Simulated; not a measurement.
The numbers below are computed, except where a source is named.
All-electron atom: Ga10+ in [Ne] 3s2 3p(1/2: 2, 3/2: 3) 3d(3/2: 4, 5/2: 0) (not the ground configuration). Code: a radial shooting solver on a logarithmic mesh with Libxc functionals. Model: Dirac Kohn-Sham, PBE, spin-unpolarised, spherical densities, finite nucleus; Fermi nuclear charge, rms radius 3.9973 fm.

Spin-orbit splittings of the eigenvalues, e(l+1/2) - e(l-1/2), with zeta = 2 splitting/(2l+1) and mean radii in bohr:

| shell | occ. | splitting (eV) | zeta (eV) | <r> j=l-1/2 | <r> j=l+1/2 |
|---|---|---|---|---|---|
| 2p | 6 | 27.72 | 18.48 | 0.1879 | 0.1914 |
| 3p | 5 | 4.553 | 3.035 | 0.6031 | 0.6104 |
| 3d | 4 | 0.7724 | 0.3090 | 0.5882 | 0.5904 |

Time and hardware: the calculation behind this took 0.11 s (wall time) on one thread (processor not recorded).
